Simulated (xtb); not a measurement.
A geometry relaxed with GFN2-xTB run with xtb 6.7.1, charge 0, multiplicity 1:

```xyz
4

In    -0.0003     0.0004     0.0002
H     -1.4026    -0.9922     0.0297
H     -0.1571     1.7111    -0.0082
H      1.5600    -0.7193    -0.0217
```

**Question.** Write the SMILES and the bond lengths and angles.

**Answer.** `[InH3]`
Bonds (Å): In1–H2 1.718, In1–H3 1.718, In1–H4 1.718. Bond angles (°): H2–In1–H3 120.1, H2–In1–H4 120.0, H3–In1–H4 120.0.
